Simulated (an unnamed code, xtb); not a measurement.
PBE against r2SCAN0 for [TeCl2]+, multiplicity 2. Each level is taken at its own relaxed geometries (xtb for GFN2-xTB; the unnamed code for the rest; where no basis is named, def2-TZVP with def2 ECPs; DFT functionals carry a dispersion term only where D3 is named).

The structure compared is the lowest at r2SCAN0 among those that both levels reach and that pass the checks made (modes over 15 cm⁻¹, clear bonding, no singlet with degenerate open orbitals and, where defined, T1 under 0.022 for singlets or 0.03 for open shells and <S²> within 0.1 of the pure value). Its geometry at r2SCAN0:

```xyz
3

Te     0.0000     0.0000     0.9501
Cl     1.1111     1.3161    -0.4751
Cl    -1.1111    -1.3161    -0.4750
```
Charge +1, spin multiplicity 2.

```
quantity                               GFN2-xTB    PBE  r2SCAN0  PBE − r2SCAN0
-------------------------------------  --------  -----  -------  -------------
mean Cl–Te bond (Å)                       2.261  2.273    2.236         +0.038
highest mode (cm⁻¹)                         401    412      449            -36
harmonic zero-point energy (kcal/mol)      1.28   1.36     1.48          -0.12
```

From some starts the two end differently, for example:
- positions of Te1 and Cl3 exchanged: PBE gives lost Te–Cl; formed Cl–Cl (bonds: 1 Cl–Cl, 1 Cl–Te) (Cs minimum); r2SCAN0 gives same bonds (C2v minimum, 0.0 kcal/mol above the structure compared).

The ab initio and DFT runs are unrestricted. Only some starts were tried; other isomers or loose complexes may lie lower. Modes are matched by rank, not by symmetry. 

r2SCAN0 is itself an approximate functional, so these are differences between two approximations. Differences are taken before rounding.
Like structures have the same bonds, angles within 12° and torsions within 30°; open shells and d-metal species must also agree within 0.045 Å and 12 % in the top mode, and such a diatomic may not be both longer by over 0.015 Å and stiffer by over 3 % at one level, to screen out the grossest mismatches of electronic state.
Spin–orbit coupling is left out, which matters for heavy atoms.
GFN2-xTB: This xTB method has no spin polarisation; the multiplicity only sets the occupations.
Bonds are judged by distance (1.2 times the sum of covalent radii, 1.32 for bridging hydrogen, 1.5 where pieces are held stiffly; atoms across a flat four-ring of two O, N, S or halogen bridges, and doubly bridged s-block atoms, are not joined).
